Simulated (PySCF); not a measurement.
Here is a job for PySCF.
```python
from pyscf import gto, scf, dft

mol = gto.Mole()
mol.atom = '''
    C     1.838378    0.507686    0.145237
    N     0.470152    0.430494    0.367500
    C    -0.351183   -0.324369   -0.548644
    C    -1.737169   -0.545382    0.044242
    H     2.310593   -0.390535   -0.207466
    H     2.387025    1.144895    0.812663
    H     0.054203    1.310435    0.645959
    H    -0.444851    0.178866   -1.525646
    H     0.142965   -1.285158   -0.716877
    H    -1.658030   -1.048781    1.004448
    H    -2.338236   -1.156372   -0.623640
    H    -2.244886    0.405585    0.193051
'''
mol.basis = '6-31g*'
mol.charge = 0
mol.spin = 1
mol.verbose = 4
mol.build()

mf = dft.UKS(mol)
mf.xc = 'b3lyp'
mf.kernel()
mf.analyze()
```

### Question
Predict the number of basis functions from PySCF with B3LYP/6-31G*.

### Answer
72

### Question
Estimate the <S^2> that B3LYP/6-31G* returns for this input.

### Answer
0.753

### Question
What total energy does B3LYP/6-31G* give?

### Answer
-173.8183 Eh

### Question
What is the computed HOMO energy (B3LYP/6-31G*)?

### Answer
-3.58 eV

### Question
What dipole moment does B3LYP/6-31G* give?

### Answer
1.16 D

### Question
What is the computed nuclear repulsion energy (B3LYP/6-31G*)?

### Answer
126.2372 Eh

These values belong to the state on which the SCF converged, which isn't shown to be the lowest.
